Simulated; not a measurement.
Isomers of C2H7FSi, relaxed with PBE0-D4/def2-TZVP; electronic energies, one conformer each and not always the lowest. Functionals use def2-TZVPP; CBS adds triple-zeta CCSD(T) − MP2 to the MP2 limit of def2-TZVPP and def2-QZVPP.

**Question.** Order them by energy at frozen-core CCSD(T)/CBS, lowest first. (Best estimate.)
A. `CC(F)[SiH3]`
B. `FCC[SiH3]`
C. `C[SiH2]CF`
D. `CC[SiH2]F`

**Answer.** D (0.0 kJ/mol), C (200.7 kJ/mol), B (217.5 kJ/mol), A (231.8 kJ/mol).

**Question.** How do PBE-D4, MP2/CBS(def2), B2PLYP, r2SCAN-D4 place them (kJ/mol, against `CC[SiH2]F`)? (Best estimate.)

**Answer.** The calculation gave: 
```
       isomer  PBE-D4  MP2/CBS(def2)  B2PLYP  r2SCAN-D4
  `FCC[SiH3]`   199.9          228.6   214.6      211.1
`CC(F)[SiH3]`   211.2          244.3   228.6      224.1
  `C[SiH2]CF`   179.9          211.0   196.6      191.4
```

Wall-clock times of runs on species here: CCSD(T)/def2-TZVPP single point (4 runs), 7.5 s to 9.1 min each. They ran on 2 threads of AMD EPYC 7R13 or Arm Neoverse V1, plus one NVIDIA H100 GPU for one of the runs. Shared hosts and GPUs; development build.
